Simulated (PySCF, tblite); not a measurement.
Isomers of C6H4BrNO2. All values are computed: GFN2-xTB (tblite) harmonic vibrations without scaling, gas phase. The method is semi-empirical: single wavenumbers can be off by several per cent or more. One conformer each.

Electronic energies: PBE0-D3(BJ)/def2-SVP at its own geometries (PySCF, gas phase).

| SMILES | electronic energy, lowest = 0 (kJ/mol) |
| --- | --- |
| O=[N+]([O-])c1ccc(Br)cc1 | 0.0 |
| O=[N+]([O-])c1cccc(Br)c1 | 2.7 |
| O=[N+]([O-])c1ccccc1Br | 28.8 |

Q: How do GFN2-xTB zero-point energies change the relative energies?

A: 
| SMILES | ZPE (kJ/mol) | of it from modes above 1550 cm⁻¹ | electronic (kJ/mol) | with ZPE, lowest = 0 (kJ/mol) | lowest mode (cm⁻¹) | rings |
| --- | --- | --- | --- | --- | --- | --- |
| O=[N+]([O-])c1ccc(Br)cc1 | 235.7 | 103.1 | 0.0 | 0.0 | 46 | 1 |
| O=[N+]([O-])c1cccc(Br)c1 | 235.6 | 103.1 | 2.7 | 2.6 | 37 | 1 |
| O=[N+]([O-])c1ccccc1Br | 235.8 | 103.0 | 28.8 | 29.0 | 51 | 1 |

The zero-point energies span 0.2 kJ/mol, from `O=[N+]([O-])c1cccc(Br)c1` to `O=[N+]([O-])c1ccccc1Br`. The order is unchanged.

Q: And how do the electronic energies of GFN2-xTB itself compare?

A: `O=[N+]([O-])c1ccc(Br)cc1` 0.0; `O=[N+]([O-])c1cccc(Br)c1` 3.3; `O=[N+]([O-])c1ccccc1Br` 18.5 kJ/mol, lowest = 0. Against the energies above, taken from the same isomer `O=[N+]([O-])c1ccc(Br)cc1`, the largest difference is 10.3 kJ/mol. The two levels were optimised apart and needn't hold the same conformer.

Q: What do entropy and thermal enthalpy add at 298.15 K and 1 bar (rigid rotor, harmonic oscillator, one conformer each)?

A: 
| SMILES | point group | symmetry number | S (J/(mol K)) | H − H(0) (kJ/mol) | ZPE + H − H(0) − TS (kJ/mol) |
| --- | --- | --- | --- | --- | --- |
| O=[N+]([O-])c1ccc(Br)cc1 | C2v | 2 | 392.3 | 25.01 | 143.7 |
| O=[N+]([O-])c1cccc(Br)c1 | Cs | 1 | 398.8 | 25.03 | 141.7 |
| O=[N+]([O-])c1ccccc1Br | C1 | 1 | 394.2 | 24.90 | 143.2 |

Wall-clock times with 14 atoms in the input: PBE0-D3(BJ)/def2-SVP geometry optimisation in PySCF (3 runs), 2.5 to 2.6 min each. They ran on one thread of Arm Neoverse V2 or Intel Xeon 6975P-C. The hosts were shared with other jobs.
